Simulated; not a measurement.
Consider the formal exchange of groups at a C–C bond: `CC(C)BCl` + SiH₄ → `CC([SiH3])BCl` + CH₄.

Isolated molecules relaxed with PBE0-D4/def2-TZVP; ΔE leaves out vibrations. CCSD(T)/CBS adds triple-zeta CCSD(T) − MP2 to the extrapolated MP2 energy (def2 sets, frozen cores). This one scheme is used for every species. DFT in def2-TZVPP. B3LYP here is the variant with VWN-RPA as its local correlation; programs differ in this. One conformer a species, not always the lowest.

`CC(C)BCl`:

Z-matrix (Å, degrees):
```
C
C 1 1.522
H 1 1.094 2 111.0
H 1 1.092 2 111.9 3 120.8
H 1 1.094 2 110.9 3 -119.5
C 2 1.534 1 111.8 3 56.2
B 2 1.558 1 116.9 3 -175.3
H 2 1.106 1 108.4 3 -60.7
H 6 1.092 2 111.9 1 -177.4
H 6 1.093 2 110.7 1 -56.8
H 6 1.094 2 110.9 1 62.3
Cl 7 1.750 2 122.8 1 4.8
H 7 1.195 2 121.5 1 -176.2
```

SiH₄:

```xyz
5

Si    0.000    0.000    0.000
H     1.190    0.005    0.887
H    -0.888   -1.131    0.370
H     0.435   -0.154   -1.411
H    -0.738    1.279    0.154
```

`CC([SiH3])BCl`:

Cartesian coordinates in Å:
```
C -0.183 -0.013 1.538
C 0.468 -0.160 0.158
Si -0.850 -0.722 -1.093
B 1.061 1.129 -0.431
Cl 2.346 1.078 -1.626
H -0.921 0.794 1.542
H -0.693 -0.929 1.848
H 0.562 0.224 2.301
H 1.198 -0.978 0.134
H -1.522 -1.925 -0.532
H -1.870 0.343 -1.282
H -0.243 -1.055 -2.406
H 0.647 2.215 -0.151
```

CH₄:

```xyz
5

C     0.000    0.000    0.000
H    -0.774   -0.295    0.708
H     0.305    1.026    0.202
H    -0.390   -0.070   -1.015
H     0.859   -0.662    0.105
```

```tsv
level	ΔE (kJ/mol)	difference from CCSD(T)/CBS
PBE-D4	-60.8	-4.4
PBE0-D4	-59.2	-2.8
ωB97M-V	-57.5	-1.1
r2SCAN	-60.6	-4.2
B3LYP	-53.7	2.7
CCSD(T)/def2-TZVPP	-54.2	2.2
MP2/def2-QZVPP	-60.0	-3.6
SCS-MP2/def2-QZVPP	-55.1	1.3
HF/CBS(def2)	-44.4	12.0
CCSD/CBS(def2)	-54.4	2.0
CCSD(T)/CBS	-56.4	0
```

Largest T1 diagnostic among the species: 0.011.

The D4 term adds −4.3 kJ/mol with B3LYP and −2.4 kJ/mol with PBE0; it sums over pairs of atoms, weighted by their polarisabilities, and B3LYP, whose exchange is more repulsive, gets the larger term. In def2-TZVPP, CCSD(T) changes the Hartree–Fock value by −9.9 kJ/mol (the triples alone add −2.1 kJ/mol) and MP2 changes it by −14.3 kJ/mol.

CCSD(T)/CBS has its own doubt, a few kJ/mol and more with outer-core shells, so smaller differences from it don't rank the levels.

Wall times of runs on species here (5 to 13 atoms): PBE-D4/def2-TZVPP single point (4 runs), 0.3 to 4 s each; B97M-V/def2-TZVPP single point (3 runs), 1 to 11 s each; wB97M-V/def2-TZVPP single point (4 runs), 0.9 to 15 s each; PBE0-D4/def2-TZVP vibrational analysis (3 runs), 1.7 s to 3.2 min each; PBE0-D4/def2-TZVP relaxation (4 runs), 0.85 to 50 s each; CCSD(T)/def2-TZVPP single point (4 runs), 0.55 s to 3.3 min each. They ran on 2 to 4 threads of Arm Neoverse V1 or Intel Xeon Platinum 8259CL (where recorded). Some hosts were shared, and the program was a development build.
